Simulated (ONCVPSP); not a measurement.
# Building the ONCV potential for lutetium (Lu) (PBE, scalar-relativistic).

| Quantity | Value |
| --- | --- |
| Element | Lu |
| Generator | ONCVPSP 4.0.1 |
| Type | optimised norm-conserving Vanderbilt (ONCV) |
| Functional | PBE |
| Relativity | scalar-relativistic |
| Frozen core | [Kr] 4d10 5s2 |
| Valence charge | 23 |
| Reference configuration | 4f14 5p6 5d1.5 6s1.5 |
| Partial waves | 6s: rc 2.95 bohr, ncon 3, nbas 7, qcut 2.5 1/bohr, 1 projector; 5p: rc 1.90 bohr, ncon 3, nbas 6, qcut 8.8 1/bohr, 3 projectors, debl 3.5 Ha; 5d: rc 2.40 bohr, ncon 4, nbas 7, qcut 3.7 1/bohr, 1 projector; 4f: rc 0.85 bohr, ncon 4, nbas 9, qcut 20.3 1/bohr, 1 projector |
| Local potential | polynomial inside 0.85 bohr (lpopt 3, dvloc0 4 Ha) |
| Core correction | none |

All-electron outer shells of the reference configuration (PBE, scalar-relativistic, ld1.x):

```json
{"shell": "5s", "level (eV)": "-60.50", "outermost node (bohr)": "0.57", "outermost maximum (bohr)": "1.04"}
{"shell": "5p", "level (eV)": "-31.15", "outermost node (bohr)": "0.61", "outermost maximum (bohr)": "1.19"}
{"shell": "4f", "level (eV)": "-9.09", "outermost node (bohr)": "–", "outermost maximum (bohr)": "0.47"}
{"shell": "6s", "level (eV)": "-4.52", "outermost node (bohr)": "1.42", "outermost maximum (bohr)": "3.08"}
{"shell": "5d", "level (eV)": "-1.51", "outermost node (bohr)": "0.68", "outermost maximum (bohr)": "1.87"}
```

What the tests gave:

```json
{
 "Cutoffs needed": "175 Ha and 191 Ha (the cutoffs (Ha) at which the residual kinetic energy of the hardest occupied pseudo-wave falls to 1 and 0.1 mHa per electron)",
 "Ghost test": "ghosts flagged at negative energy: s at -348.2 eV, s at -28.5 eV; GHOST(+) flagged for d at 183.8 eV, p at 433.1 eV; a true bound ghost makes a file unfit for plane-wave use",
 "Configuration tests": "1 of 4 tests not solved or not reliable"
}
```

Generation and tests took about 3.8 s on one core of a shared server CPU.
